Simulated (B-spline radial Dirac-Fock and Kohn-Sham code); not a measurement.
**Elastic scattering of 962 eV electrons by the free roentgenium atom**

Level of theory: relativistic (Dirac) partial waves in the static field of the Dirac-Fock atom with Furness-McCarthy exchange, without polarisation or absorption potentials; a B-spline atomic structure program.

| θ (°) | dσ/dΩ (Å²/sr) | Sherman function |
| --- | --- | --- |
| 5 | 20.3 | 0.000 |
| 10 | 5.80 | 0.003 |
| 15 | 1.71 | 0.016 |
| 20 | 0.834 | 0.028 |
| 25 | 0.518 | 0.015 |
| 30 | 0.304 | -0.030 |
| 35 | 0.158 | -0.116 |
| 40 | 0.0902 | -0.183 |
| 45 | 0.0866 | -0.061 |
| 50 | 0.113 | 0.086 |
| 55 | 0.131 | 0.170 |
| 60 | 0.118 | 0.234 |
| 65 | 0.0774 | 0.316 |
| 70 | 0.0310 | 0.474 |
| 75 | 0.00454 | 0.489 |
| 80 | 0.0117 | -0.740 |
| 85 | 0.0468 | -0.321 |
| 90 | 0.0882 | -0.181 |
| 95 | 0.112 | -0.113 |
| 100 | 0.104 | -0.072 |
| 105 | 0.0706 | -0.046 |
| 110 | 0.0300 | -0.046 |
| 115 | 0.00534 | -0.417 |
| 120 | 0.00944 | -0.516 |
| 125 | 0.0380 | -0.205 |
| 130 | 0.0722 | -0.132 |
| 135 | 0.0897 | -0.105 |
| 140 | 0.0782 | -0.096 |
| 145 | 0.0439 | -0.105 |
| 150 | 0.00924 | -0.173 |
| 155 | 0.00242 | 0.282 |
| 160 | 0.0416 | 0.045 |
| 165 | 0.124 | 0.017 |
| 170 | 0.225 | 0.007 |
| 175 | 0.307 | 0.003 |

The total elastic cross section is 3.05 Å², the first transport cross section 0.810 Å² and the second, weighted with (3/2) sin²θ, 0.929 Å². The mean deflection is ⟨1 − cos θ⟩ = 0.265, and 13 % of the collisions scatter beyond 90°.

On this grid of angles the cross section has minima near 45°, 75°, 115°, 155°, from interference among the few low partial waves with large phase shifts.

Phase shifts modulo π (rad) for κ = −1 to −5: 0.745, 1.309, -0.949, -0.141, 0.743.

Values without a named source are computed, but for edge energies of neutral atoms, which are taken from tables.
